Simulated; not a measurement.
Reaction (atomization): `O[Si@H]1B[Si@@H]1[SiH3]` → B• + 7 H• + O• + 3 Si•

Gas-phase electronic energies from the program, PBE0-D4/def2-TZVP geometries. CBS: MP2 limit from def2 TZ/QZ plus the TZ coupled-cluster correction, frozen cores. This one scheme is used for every species, atoms too. DFT in def2-TZVPP. Open shells (•) are unrestricted, without spin–orbit coupling. Spin–orbit coupling would lower the free atoms: a little for B, O, Si. One conformer a species, not always the lowest.

```tsv
species	ωB97X-V energy (Eh)
`O[Si@H]1B[Si@@H]1[SiH3]`	-972.63041
B•	-24.65377
H•	-0.50049
O•	-75.06843
Si•	-289.31746
```

Problem. Work out ΔE.

Solution. ΔE = 7 × (-0.50049) + 3 × (-289.31746) + (-24.65377) + (-75.06843) − (-972.63041) = 1.45240 Eh = +911.4 kcal/mol. CCSD(T)/CBS gives +907.3 kcal/mol.

Problem. What do rigid-rotor, harmonic-oscillator terms from PBE0-D4/def2-TZVP frequencies (298.15 K, 1 bar) make of the CCSD(T)/CBS value? (An estimate is asked.)

Solution. The calculation gave: ΔZPE = -43.4 kcal/mol, ΔH = +875.3 kcal/mol, ΔS = 1228 J/(mol·K), ΔG = +787.8 kcal/mol. Open shells count their whole term as degenerate. Modes under 50 cm⁻¹ make the entropy rough.

Largest T1 diagnostic among the species: 0.015.

From BLYP to BHLYP (50 % exact exchange), in def2-TZVPP and without D4, ΔE moves by −9.9 kcal/mol: exact exchange takes away binding that semilocal exchange gives to molecules. The D4 term adds +12.6 kcal/mol with B3LYP and +6.7 kcal/mol with PBE0; it sums over pairs of atoms, weighted by their polarisabilities, and B3LYP, whose exchange is more repulsive, gets the larger term. In def2-TZVPP, CCSD(T) changes the Hartree–Fock value by +221.2 kcal/mol (the triples alone add +14.8 kcal/mol) and MP2 by +228.1 kcal/mol; breaking electron pairs costs correlation energy, which Hartree–Fock lacks.

B3LYP here is the variant with VWN-RPA as its local correlation; programs differ in this.

For atomizations the MP2-based limit and the directly extrapolated one differ by several kJ/mol either way, and by 10 to 25 for some Ge, Se and Sn compounds, so smaller differences from it don't rank the levels.

Wall-clock times of runs on species here (12 atoms): PBE0-D4/def2-TZVPP single point, 1.6 s; wB97X-V/def2-TZVPP single point, 3.6 s; PBE0-D4/def2-TZVP relaxation, 35 s; CCSD(T)/def2-TZVPP single point, 56 s; PBE0-D4/def2-TZVP vibrational analysis, 77 s. They ran on 4 threads (processor not recorded). The program was a development build.
